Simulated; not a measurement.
The same group exchange along the group C, Si, Ge, Sn.

Isolated molecules relaxed with PBE0-D4/def2-TZVP; ΔE leaves out vibrations. CBS: MP2 limit from def2 TZ/QZ plus the TZ coupled-cluster correction, frozen cores. This one scheme is used for every species. def2 core potentials past Kr. For Sn outer-core shells are correlated without core-valence functions, which leaves a few kJ/mol of doubt a bond. Each species was taken in one conformer, which may not be the lowest. Close contacts that the SMILES don't draw, and that count in the energies: O···B 1.68 Å in `BCO`.

Q: Order these by ΔE at CCSD(T)/CBS, lowest first. (An estimate is asked.)
A. `O[SiH2]O` + BH₃ → `B[SiH2]O` + H₂O
B. `OCO` + BH₃ → `BCO` + H₂O
C. `[OH][SnH2][OH]` + BH₃ → `[BH2][SnH2][OH]` + H₂O

A: B (-12.8 kcal/mol), C (+8.8 kcal/mol), A (+31.9 kcal/mol).

Largest T1 diagnostic: 0.014, for `[OH][SnH2][OH]`.

Wall-clock times of runs on species here: PBE0-D4/def2-TZVP vibrational analysis (7 runs), 0.8 to 72 s each. They ran on 2 to 4 threads of Arm Neoverse V1 or Arm Neoverse V2 (where recorded). Some shared hosts; development build.
